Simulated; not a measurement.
Program: an electronic-structure code. Geometries: PBE0-D4/def2-TZVP. ΔE: electronic, gas phase. CCSD(T)/CBS is the MP2 limit (def2-TZVPP, def2-QZVPP) plus CCSD(T) − MP2 in def2-TZVPP, frozen cores. Functionals use def2-TZVPP. For Ga outer-core shells are correlated without core-valence functions, which leaves a few kJ/mol of doubt a bond. Scalar relativity is left out up to krypton. Each species was taken in one conformer, which may not be the lowest.

Consider the substitution at a C–C bond: `CC(N)N` + `C[O][GaH][OH]` → `C[O][GaH][O]C` + `NCN`.

`CC(N)N`:

Z-matrix (Å, degrees):
```
C
C 1 1.521
H 1 1.095 2 111.5
H 1 1.092 2 110.6 3 119.9
H 1 1.093 2 109.8 3 -120.0
N 2 1.450 1 114.9 3 -179.1
N 2 1.450 1 109.0 3 61.9
H 2 1.103 1 108.1 3 -61.1
H 6 1.012 2 110.7 1 60.7
H 6 1.015 2 109.1 1 -58.0
H 7 1.012 2 111.2 1 -57.7
H 7 1.013 2 109.6 1 -177.6
```

`C[O][GaH][OH]`:

Cartesian coordinates in Å:
```
C -1.394 -0.606 -0.072
O -0.276 -0.759 0.770
Ga 1.231 0.142 0.545
O 1.167 1.253 -0.852
H -1.638 -1.566 -0.540
H -1.236 0.132 -0.867
H -2.260 -0.290 0.521
H 2.435 -0.061 1.493
H 1.970 1.756 -0.999
```

`C[O][GaH][O]C`:

Z-matrix (Å, degrees):
```
C
O 1 1.409
H 1 1.095 2 109.6
H 1 1.095 2 109.6 3 118.3
H 1 1.095 2 113.0 3 -120.9
Ga 2 1.770 1 123.0 3 120.6
O 6 1.781 2 113.1 1 0.1
H 6 1.546 2 122.6 1 -180.0
C 7 1.403 6 123.7 2 180.0
H 9 1.096 7 110.0 6 120.9
H 9 1.096 7 110.0 6 -120.4
H 9 1.099 7 113.4 6 0.3
```

`NCN`:

Cartesian coordinates in Å:
```
N 0.636 0.593 1.021
C 0.387 -0.337 -0.050
N -0.747 0.029 -0.891
H 0.632 1.538 0.654
H -0.094 0.541 1.720
H 0.296 -1.335 0.402
H 1.268 -0.362 -0.698
H -0.756 -0.518 -1.745
H -1.623 -0.149 -0.413
```

```
     level  ΔE (eV)
r2SCAN0-D4     0.78
       PBE     0.70
   r2SCAN0     0.78
 CAM-B3LYP     0.70
```

Question: What does CCSD(T)/CBS give? (Best estimate.)

Answer: Computed: +0.81 eV. The listed levels differ from it by -0.03, -0.11, -0.03, -0.11 eV.

Largest T1 diagnostic among the species: 0.015.

From PBE to PBE0 (25 % exact exchange), in def2-TZVPP and without D4, ΔE moves by +0.03 eV. At CCSD(T), def2-SVP lies −0.11 eV from the extrapolated value and def2-TZVPP −0.03 eV. In def2-TZVPP, CCSD(T) changes the Hartree–Fock value by +0.13 eV (the triples alone add +0.01 eV) and MP2 changes it by +0.20 eV.

CCSD(T)/CBS has its own doubt, a few kJ/mol and more with outer-core shells, so smaller differences from it don't rank the levels.

Wall-clock times of runs on species here (9 to 12 atoms): PBE0-D4/def2-TZVPP single point (4 runs), 1.9 to 3.9 s each on 2 to 4 threads; r2SCAN0-D4/def2-TZVPP single point (4 runs), 3.2 to 6.5 s each on 2 to 4 threads; MP2/def2-QZVPP single point (3 runs), 14 to 32 s each on 2 to 4 threads; CCSD(T)/def2-QZVPP single point, 30 s on one NVIDIA H100 GPU, with 2 threads; CCSD(T)/def2-TZVPP single point (4 runs), 7.5 s to 5.8 min each on 2 to 4 threads, plus one NVIDIA H100 GPU for one of the runs; PBE0-D4/def2-TZVP vibrational analysis (4 runs), 65 s to 3.5 min each on 2 to 4 threads, plus one NVIDIA H100 GPU for one of the runs. They ran on various AMD EPYC, Arm Neoverse and Intel Xeon processors. The hosts and some GPUs were shared, so the times are rough. The program was a development build.
